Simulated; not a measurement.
Isolated molecules relaxed with PBE0-D4/def2-TZVP; ΔE leaves out vibrations. CBS: MP2 limit from def2 TZ/QZ plus the TZ coupled-cluster correction, frozen cores. This one scheme is used for every species. Functionals use def2-TZVPP. B3LYP here is the variant with VWN-RPA as its local correlation; programs differ in this. For Ga, Se outer-core shells are correlated without core-valence functions, which leaves a few kJ/mol of doubt a bond. Scalar relativity is left out up to krypton. One conformer a species, not always the lowest.

`Cl[CH2][GaH][SeH]` + CH₃OH → `C[O][GaH][SeH]` + `CCl`  (ligand exchange at a Ga–C bond)

`Cl[CH2][GaH][SeH]`:

Cartesian coordinates in Å:
```
Cl -0.103 2.271 0.130
C -0.609 0.650 0.723
Ga -0.259 -0.484 -0.858
Se 1.699 -1.734 -0.918
H -1.655 0.724 1.013
H -0.002 0.418 1.595
H -1.175 -0.522 -2.118
H 2.104 -1.323 0.433
```

CH₃OH:

```xyz
6

C    -0.313    0.008    0.169
O     0.614    0.280   -0.856
H    -1.254    0.480   -0.117
H    -0.003    0.425    1.135
H    -0.496   -1.067    0.294
H     1.452   -0.126   -0.624
```

`C[O][GaH][SeH]`:

```xyz
9

C    -1.287   -0.254    0.896
O    -0.402   -0.361   -0.190
Ga    1.137    0.531   -0.277
Se    2.329    0.109   -2.212
H    -2.258    0.115    0.551
H    -1.440   -1.240    1.349
H    -0.930    0.425    1.683
H     1.572    1.485    0.875
H     1.279   -0.810   -2.674
```

`CCl`:

Cartesian coordinates in Å:
```
C -0.007 -0.146 -0.006
Cl 0.079 1.624 0.063
H -0.578 -0.499 0.850
H 1.004 -0.545 0.025
H -0.498 -0.434 -0.932
```

```tsv
level	ΔE (kJ/mol)	difference from CCSD(T)/CBS
r2SCAN-D4	-76.1	-5.7
PBE0-D4	-68.2	2.2
B3LYP-D4	-75.4	-5.0
ωB97X-V	-76.1	-5.7
ωB97M-V	-71.7	-1.3
B2PLYP	-79.2	-8.8
PBE0	-69.8	0.6
HF/def2-TZVPP	-85.1	-14.7
MP2/def2-TZVPP	-74.9	-4.5
SCS-MP2/def2-TZVPP	-78.2	-7.8
CCSD/def2-TZVPP	-75.1	-4.7
CCSD(T)/def2-TZVPP	-74.5	-4.1
HF/def2-QZVPP	-86.2	-15.8
SCS-MP2/def2-QZVPP	-76.5	-6.1
MP2/CBS(def2)	-70.8	-0.4
CCSD/CBS(def2)	-71.1	-0.7
CCSD(T)/CBS	-70.4	0
```

Largest T1 diagnostic among the species: 0.013.

In def2-TZVPP, CCSD(T) changes the Hartree–Fock value by +10.7 kJ/mol (the triples alone add +0.7 kJ/mol) and MP2 changes it by +10.2 kJ/mol.

CCSD(T)/CBS has its own doubt, a few kJ/mol and more with outer-core shells, so smaller differences from it don't rank the levels.

Wall times of runs on species here (5 to 9 atoms): PBE0-D4/def2-TZVPP single point (4 runs), 1.2 to 7 s each on 2 to 4 threads; r2SCAN-D4/def2-TZVPP single point (4 runs), 2.6 to 7 s each on 2 to 4 threads; wB97X-V/def2-TZVPP single point (4 runs), 3.8 to 12 s each on 2 to 4 threads; PBE0-D4/def2-TZVP relaxation (4 runs), 6 to 66 s each on 2 to 4 threads; PBE0-D4/def2-TZVP vibrational analysis (3 runs), 16 s to 2.5 min each on 2 to 4 threads; CCSD(T)/def2-QZVPP single point (2 runs), 28 to 87 s each on 2 threads. They ran on Arm Neoverse V1 or Intel Xeon 6975P-C (where recorded). Some hosts were shared, so the times are rough. The program was a development build.
